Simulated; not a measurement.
Geometry optimisation, RKS B3LYP-D4/6-31G*.

input.yaml

```yaml
crystal:
  periodic: [false, false, false]
  atoms:
    - { symbol: B, position_ang: [0.05586, -0.323448, -0.011974] }
    - { symbol: H, position_ang: [-0.030954, -0.678845, 1.120832] }
    - { symbol: F, position_ang: [1.253106, -0.064228, -0.523421] }
    - { symbol: O, position_ang: [-1.015764, -0.212298, -0.832809] }
    - { symbol: H, position_ang: [-1.842537, -0.484122, -0.409257] }
    - { symbol: P, position_ang: [-0.092928, 2.565256, 1.165037] }
    - { symbol: H, position_ang: [1.074182, 2.724679, 1.964481] }
    - { symbol: H, position_ang: [0.653064, 2.41259, -0.030383] }
    - { symbol: H, position_ang: [-0.152529, 1.167817, 1.415593] }
basis:
  gaussian: { orbitals: "6-31G*" }
hamiltonian:
  xc: b3lyp
  dispersion: d4
relax:
  f_tol: 0.03
  max_steps: 50
output:
  orbitals: {}
```

Launched with:

```bash
$ dft run input.yaml --threads 1 --pin off --max-ram 2048MiB --backend cpu --events-out ev --progress --plain --runs-dir out
```

Where does it end, and by what steps?

The run ended unconverged. The force dipped under the threshold on the way, but the program's further checks kept it going. After 49 steps the energy has fallen by 0.344 eV; F3 moved furthest, 2.23 Å.

| step | energy less start (eV) | largest force component (eV/Å) | accepted |
| --- | --- | --- | --- |
| 0 | 0.0000 | 0.398 | yes |
| 2 | -0.1854 | 0.650 | yes |
| 4 | -0.2039 | 0.360 | yes |
| 6 | -0.2206 | 0.184 | yes |
| 8 | -0.2191 | 0.330 | no |
| 10 | -0.2222 | 0.358 | no |
| 12 | -0.2298 | 0.061 | yes |
| 14 | -0.2340 | 0.263 | yes |
| 16 | -0.2399 | 0.070 | yes |
| 18 | -0.2398 | 0.083 | no |
| 20 | -0.2423 | 0.139 | yes |
| 22 | -0.2444 | 0.083 | yes |
| 24 | -0.2458 | 0.153 | yes |
| 26 | -0.2483 | 0.100 | yes |
| 28 | -0.2504 | 0.315 | yes |
| 30 | -0.2575 | 0.298 | yes |
| 32 | -0.2557 | 0.650 | no |
| 34 | -0.2752 | 0.145 | yes |
| 36 | -0.2799 | 0.114 | yes |
| 38 | -0.2881 | 0.267 | yes |
| 40 | -0.3057 | 0.107 | yes |
| 42 | -0.3130 | 0.448 | no |
| 44 | -0.3263 | 0.115 | yes |
| 46 | -0.3346 | 0.130 | yes |
| 48 | -0.3437 | 0.103 | yes |
| 49 | -0.3321 | 0.534 | no |

```xyz
9
Properties=species:S:1:pos:R:3
B -0.011 -1.218 -0.323
H -0.160 -1.435 0.848
F 0.610 -2.128 -1.074
O -0.435 -0.089 -0.927
H -0.843 0.535 -0.298
P -0.202 2.500 1.210
H -0.537 3.523 2.140
H 0.538 3.359 0.353
H 0.941 2.059 1.930
```

The run took 2.5 min on 1 thread of Arm Neoverse V1, on a shared host, peak memory 0.17 GiB.
